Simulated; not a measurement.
# Worked example: C3H8BF + C3H7FO → C3H9BO + C3H6F2

Species: C3H8BF `CCB(C)F`, singlet; C3H7FO `CC(O)CF`, singlet; C3H9BO `CCB(C)O`, singlet; C3H6F2 `CC(F)CF`, singlet. The partners trade F for OH: B–F and C–OH bonds give way to B–OH and C–F.

Shapes, held fixed at every level: PBE0-D4/def2-TZVP. Flexible molecules stand in one conformer, not always the lowest. Programs: an electronic-structure code. Electronic energies: no zero-point or thermal term.

At CCSD(T)/CBS estimate; 1 Eh = 2625.50 kJ/mol:

```
species  energy (Eh)
 C3H8BF  -243.641368
 C3H7FO  -293.330574
 C3H9BO  -219.621442
 C3H6F2  -317.346508
```

**Question.** Work out ΔE of the reaction at this level.

**Answer.** 
1. Products less reactants: (-219.621442) + (-317.346508) − [(-243.641368) + (-293.330574)] = 0.003992 Eh = +10.5 kJ/mol.

Other levels give +6.3 (PBE-D4/def2-TZVPP) to +13.4 kJ/mol (HF/def2-TZVPP). No measured value is set beside it here. The CBS estimate extrapolates MP2 from def2-TZVPP and def2-QZVPP and adds CCSD(T) − MP2 in the triple-zeta set, cores frozen.

Time and hardware: 27 of the runs behind this (inputs of 11 to 14 atoms) took 1.6 s to 4.1 min of wall time each (median 6 s), on 4 threads of Arm Neoverse V2 or Intel Xeon at 2.6 GHz (where recorded). Some hosts were shared with other jobs. The program was a development build.
